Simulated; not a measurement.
The molybdenum ion Mo41+, 1 electrons, occupied as 1s1. All-electron calculation, scalar-relativistic Kohn-Sham, r2SCAN, spin-polarised, spherical densities, finite nucleus; open shells are filled with parallel spins first (spin-orbit coupling, left out, can overturn this in heavy ions); meta-GGA in the generalised Kohn-Sham scheme; Fermi nuclear charge, rms radius 4.4091 fm. Program: a radial shooting solver on a logarithmic mesh with Libxc functionals.

Radial electron density D(r) = 4 pi r^2 rho(r):

```
   r/bohr * D(r) (the largest magnitude, 23.2, reaches the edge; | marks zero)
 0.002731 |    *
 0.003179 |      *
 0.003701 |        *
 0.004309 |          *
 0.005016 |             *
 0.005793 |                *
 0.006744 |                    *
 0.007851 |                        *
  0.00914 |                             *
  0.01064 |                                   *
  0.01229 |                                        *
  0.01431 |                                             *
  0.01665 |                                                  *
  0.01939 |                                                     *
  0.02239 |                                                      *
  0.02607 |                                                     *
  0.03035 |                                                 *
  0.03533 |                                           *
  0.04113 |                                   *
   0.0475 |                           *
  0.05529 |                  *
  0.06437 |           *
  0.07494 |      *
  0.08724 |  *
   0.1007 |*
   0.1173 *
   0.1365 *
```

D(r) has 1 maximum, at r = 0.0226 bohr.

The calculation behind this took 0.03 s (wall time) on one thread (processor not recorded).
